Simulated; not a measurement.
The numbers below are computed, except where a source is named.
All-electron atom: Ar I in [Ar].

Code: a radial shooting solver on a logarithmic mesh with Libxc functionals. Model: non-relativistic Kohn-Sham, LDA (Slater exchange, Perdew-Wang correlation), spin-polarised, spherical densities, point nucleus.

Energy parts (eV):
part                      energy
total                 -14311.551
kinetic                14285.086
electron-nucleus      -34099.257
Hartree                 6298.155
exchange-correlation    -795.535

Orbitals (lengths in bohr, moments of r in powers of bohr; <r^-3> diverges for s and p1/2; r(max) is where P^2 peaks; r(90%) holds 90 % of the orbital's charge):
[
 {"orbital": "1s", "occ.": "2", "eigenvalue (eV)": "-3096.659", "<r^4>": "0.0002585", "r(max)": "0.05668", "r(90%)": "0.154", "<r^-3>": "-"},
 {"orbital": "2s", "occ.": "2", "eigenvalue (eV)": "-293.7200", "<r^4>": "0.07697", "r(max)": "0.3416", "r(90%)": "0.653", "<r^-3>": "-"},
 {"orbital": "2p", "occ.": "6", "eigenvalue (eV)": "-229.7534", "<r^4>": "0.06688", "r(max)": "0.2814", "r(90%)": "0.627", "<r^-3>": "124.5"},
 {"orbital": "3s", "occ.": "2", "eigenvalue (eV)": "-24.0344", "<r^4>": "9.354", "r(max)": "1.178", "r(90%)": "2.15", "<r^-3>": "-"},
 {"orbital": "3p", "occ.": "6", "eigenvalue (eV)": "-10.4008", "<r^4>": "22.25", "r(max)": "1.288", "r(90%)": "2.65", "<r^-3>": "10.10"}
]

The highest occupied level is 3p at -10.401 eV. The density falls to 0.001 e/bohr^3 at r = 3.75 bohr. The electron density at the nucleus is 3819 e/bohr^3. Summed over all electrons, <r^2> = 26.30 bohr^2, which gives a Langevin (diamagnetic) susceptibility term of -20.8 x 10^-6 cm^3/mol. Virial ratio -V/T = 2.00185.

The run behind this needed 0.14 s of wall time on one thread (processor not recorded).
